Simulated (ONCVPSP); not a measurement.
**LDA (Perdew-Zunger) ONCV dataset for Pa, fully relativistic all-electron reference.**

- Element: Pa
- Generator: ONCVPSP 4.0.1
- Type: optimised norm-conserving Vanderbilt (ONCV)
- Functional: LDA (Perdew-Zunger)
- Relativity: fully relativistic
- Frozen core: [Rn]
- Valence charge: 5
- Reference configuration: 5f2 6d1 7s1 (charge +1)
- Partial waves: 7s: rc 3.00 bohr, ncon 4, nbas 8, qcut 1.7 1/bohr, 3 projectors, debl 0.6 Ha; p scattering state at 0.41 Ha: rc 4.30 bohr, ncon 4, nbas 7, qcut 2 1/bohr, 2 projectors, debl 1.5 Ha; 6d: rc 4.00 bohr, ncon 4, nbas 8, qcut 3.6 1/bohr, 2 projectors, debl 2.9 Ha; 5f: rc 2.10 bohr, ncon 3, nbas 7, qcut 7 1/bohr, 2 projectors, debl 1.1 Ha
- Local potential: polynomial inside 2.10 bohr (lpopt 5, dvloc0 3 Ha)
- Core correction: Teter function, fcfact 2, rcfact 1.15

Open shells are filled in proportion to 2j + 1.

In the p channel the program set the typed energies aside and used 0.050, 1.550 Ha (j = l + 1/2; the other j can differ).

All-electron outer shells of the reference configuration (LDA (Perdew-Zunger), scalar-relativistic, ld1.x):

| shell | level (eV) | outermost node (bohr) | outermost maximum (bohr) |
| --- | --- | --- | --- |
| 6p | -28.54 | 0.91 | 1.65 |
| 7s | -9.40 | 1.79 | 3.37 |
| 5f | -8.47 | 0.45 | 1.11 |
| 6d | -8.03 | 1.10 | 2.43 |

(1) Estimate the cutoffs (Ha) at which the residual kinetic energy of the hardest occupied pseudo-wave falls to 1 and 0.1 mHa per electron.

(2) What does a ghost test show?

(3) Which valence shell sets the plane-wave cutoff?

(4) Tests: 5f2 6d1 7s2; 5f2 6d1 7s0; 5f2 6d0 7s0; 5f2 6d2 7s0. Which has the largest error in its energy relative to the reference configuration, and how large is it?

## Answers

(1) 22 Ha and 24 Ha.

(2) Ghosts flagged at negative energy: s at -49.3 eV; GHOST(+) flagged for p3/2 at 34.7 eV, p1/2 at 39.9 eV, s at 53.9 eV, s at 226.8 eV, s at 419.8 eV. A true bound ghost makes a file unfit for plane-wave use.

(3) 5f: 22 Ha for 1 mHa per electron, against 4 Ha for 6d.

(4) 5f2 6d0 7s0, with +266 meV (all-electron minus pseudo) on +30.18 eV.

The ONCVPSP run behind this needed 13 s on one thread (processor not recorded).
